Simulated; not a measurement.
Consider the formal exchange of groups at the Si–O bond: `[NH2][Zn][O][SiH3]` + `[SH][GeH3]` → `[SiH3][GeH2][SH]` + `[NH2][Zn][OH]`.

Program: an electronic-structure code. Geometries: PBE0-D4/def2-TZVP. ΔE: electronic, gas phase. CCSD(T)/CBS is the MP2 limit (def2-TZVPP, def2-QZVPP) plus CCSD(T) − MP2 in def2-TZVPP, frozen cores. DFT in def2-TZVPP. HSE06 is defined as in plane-wave codes. For Ge outer-core shells are correlated without core-valence functions, which leaves a few kJ/mol of doubt a bond. Scalar relativity is left out up to krypton. One conformer a species, not always the lowest.

```json
{"level": "BLYP-D4", "ΔE (kJ/mol)": "80.1"}
{"level": "r2SCAN-D4", "ΔE (kJ/mol)": "85.3"}
{"level": "HSE06-D4", "ΔE (kJ/mol)": "75.9"}
{"level": "CCSD(T)/def2-SVP", "ΔE (kJ/mol)": "109.4"}
```

Task: What does CCSD(T)/CBS give? (Estimate.)

Result: the program gave: +89.8 kJ/mol. The listed levels differ from it by -9.7, -4.5, -13.9, 19.6 kJ/mol.

Task: What do rigid-rotor, harmonic-oscillator terms from PBE0-D4/def2-TZVP frequencies (298.15 K, 1 bar) make of the CCSD(T)/CBS value? (An estimate is asked.)

Result: The calculation gave: ΔZPE = +2.8 kJ/mol, ΔH = +93.4 kJ/mol, ΔS = -12 J/(mol·K), ΔG = +97.2 kJ/mol. Modes under 50 cm⁻¹ make the entropy rough.

Largest T1 diagnostic among the species: 0.017.

At CCSD(T), def2-SVP lies +19.7 kJ/mol from the extrapolated value and def2-TZVPP +3.3 kJ/mol. Leaving LDA and LC-ωPBE aside and taking each functional with its dispersion term where it has one, the values, not all of them listed here, spread over 36.2 kJ/mol, from PBE-D4 to BHLYP-D4.

Wall times of runs on species here (6 to 9 atoms): BLYP-D4/def2-TZVPP single point (4 runs), 1.3 to 2.9 s each; PBE0-D4/def2-TZVPP single point (4 runs), 1.6 to 4.4 s each; r2SCAN-D4/def2-TZVPP single point (4 runs), 2.6 to 6.5 s each; PBE0-D4/def2-TZVP vibrational analysis (4 runs), 33 s to 2.8 min each. They ran on 2 to 4 threads of Arm Neoverse V1 or Intel Xeon Platinum 8259CL (where recorded). Some hosts were shared, and the program was a development build.
